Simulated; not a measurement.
A set of 12 reactions (ligand exchange), with CCSD(T)/CBS values in kJ/mol:

```json
{"reaction": "`OC[SiH2]O[SiH3]` + `O=CO` → `O=CO[SiH2]CO` + `O[SiH3]`", "ΔE": "28.2"}
{"reaction": "`CS[SiH](O)O` + H–F → `O[SiH](O)F` + CH₃SH", "ΔE": "-94.2"}
{"reaction": "`[CH3][Sn]([F])([F])[SH]` + HI → `[CH3][Sn]([F])([F])[I]` + H₂S", "ΔE": "-49.6"}
{"reaction": "`F[Si]1([SiH3])CS1` + `[NH2][Cd][OH]` → `[NH2][Cd][O][SiH3]` + `F[SiH]1CS1`", "ΔE": "-101.5"}
{"reaction": "`CN[SiH]([SiH3])Cl` + `[OH][AlH][SiH3]` → `[SiH3][O][AlH][SiH3]` + `CN[SiH2]Cl`", "ΔE": "-110.2"}
{"reaction": "`C[Si](F)(S)Cl` + NH₃ → `C[Si](N)(F)Cl` + H₂S", "ΔE": "-8.3"}
{"reaction": "`COB(F)Br` + HCl → `FB(Cl)Br` + CH₃OH", "ΔE": "64.4"}
{"reaction": "`CN([SiH2]F)[SiH2]Cl` + `C[SiH](N)Cl` → `C[SiH](Cl)N[SiH2]Cl` + `CN[SiH2]F`", "ΔE": "-3.1"}
{"reaction": "`BN(C)[SiH2]Cl` + NH₃ → `BN(C)[SiH2]N` + HCl", "ΔE": "50.8"}
{"reaction": "`CO[SiH](C)O[Si](O)(O)O` + H₂S → `CO[SiH](C)S` + `O[Si](O)(O)O`", "ΔE": "61.8"}
{"reaction": "`CC[SiH](O)F` + H₂S → `O[SiH](F)S` + `CC`", "ΔE": "-66.3"}
{"reaction": "`[SiH3][GeH2][SiH3]` + `CO[SiH](N)O` → `CO[SiH](N)O[SiH3]` + `[SiH3][GeH3]`", "ΔE": "-82.6"}
```

Calculated with an electronic-structure code (gas phase, PBE0-D4/def2-TZVP geometries, no zero-point term in ΔE). CCSD(T)/CBS is the MP2 limit (def2-TZVPP, def2-QZVPP) plus CCSD(T) − MP2 in def2-TZVPP, frozen cores. This one scheme is used for every species. DFT in def2-TZVPP. B3LYP here is the variant with VWN-RPA as its local correlation; programs differ in this. Elements past krypton have def2 core potentials. For Br, Cd, Ge, I, Sn outer-core shells are correlated without core-valence functions, which leaves a few kJ/mol of doubt a bond. Scalar relativity is left out up to krypton. One conformer a species, not always the lowest.

Question: Give the mean, mean absolute and largest difference (level minus CCSD(T)/CBS, kJ/mol) for: PBE0-D4, B3LYP-D4, ωB97X-V, ωB97M-V, r2SCAN, PBE0, HF/def2-TZVPP, MP2/def2-TZVPP, CCSD/def2-TZVPP, CCSD(T)/def2-TZVPP, HF/def2-QZVPP, MP2/def2-QZVPP, SCS-MP2/def2-QZVPP, HF/CBS(def2). (Estimate.)

Answer: The calculation gave: 
```json
{"level": "PBE0-D4", "mean": "4.1", "mean absolute": "7.3", "largest": "17.6"}
{"level": "B3LYP-D4", "mean": "0.3", "mean absolute": "2.7", "largest": "4.4"}
{"level": "ωB97X-V", "mean": "-0.3", "mean absolute": "1.9", "largest": "5.4"}
{"level": "ωB97M-V", "mean": "-0.9", "mean absolute": "2.2", "largest": "5.7"}
{"level": "r2SCAN", "mean": "0.4", "mean absolute": "3.8", "largest": "6.7"}
{"level": "PBE0", "mean": "2.4", "mean absolute": "6.6", "largest": "14.9"}
{"level": "HF/def2-TZVPP", "mean": "-10.7", "mean absolute": "15.5", "largest": "-37.6"}
{"level": "MP2/def2-TZVPP", "mean": "-1.6", "mean absolute": "2.9", "largest": "-9.6"}
{"level": "CCSD/def2-TZVPP", "mean": "-1.6", "mean absolute": "5.3", "largest": "-9.9"}
{"level": "CCSD(T)/def2-TZVPP", "mean": "-0.1", "mean absolute": "3.1", "largest": "9.3"}
{"level": "HF/def2-QZVPP", "mean": "-11.3", "mean absolute": "16.7", "largest": "-38.4"}
{"level": "MP2/def2-QZVPP", "mean": "-1.7", "mean absolute": "3.1", "largest": "-7.7"}
{"level": "SCS-MP2/def2-QZVPP", "mean": "-3.7", "mean absolute": "4.3", "largest": "-13.9"}
{"level": "HF/CBS(def2)", "mean": "-11.4", "mean absolute": "16.9", "largest": "-38.5"}
```

The largest T1 diagnostic in the set is 0.016, for `O=CO` (customary mark 0.02).

CCSD(T)/CBS is a level of theory with its own doubt, and the functionals carry their triple-zeta basis error, so these figures describe this set and don't rank the functionals.

Wall-clock times of runs on species here (2 to 19 atoms): PBE0-D4/def2-TZVPP single point (43 runs), 0.15 to 8 s each on 2 to 6 threads, plus one NVIDIA H100 GPU for 5 of the runs; wB97X-V/def2-TZVPP single point (43 runs), 0.4 to 13 s each on 2 to 6 threads, plus one NVIDIA H100 GPU for 5 of the runs; CCSD(T)/def2-QZVPP single point (12 runs), 0.75 s to 8 min each on 2 to 4 threads, plus one NVIDIA H100 GPU for 3 of the runs; wB97M-V/def2-TZVPP single point (43 runs), 0.55 to 20 s each on 2 to 6 threads, plus one NVIDIA H100 GPU for 5 of the runs; PBE0-D4/def2-TZVP relaxation (43 runs), 0.6 s to 3.1 min each on 2 to 6 threads, plus one NVIDIA H100 GPU for 6 of the runs; PBE0-D4/def2-TZVP vibrational analysis (33 runs), 1.2 s to 6.6 min each on 2 to 4 threads, plus one NVIDIA H100 GPU for one of the runs. They ran on various AMD EPYC, Arm Neoverse and Intel Xeon processors (where recorded). Some hosts and some GPUs were shared, so the times are rough. The program was a development build.
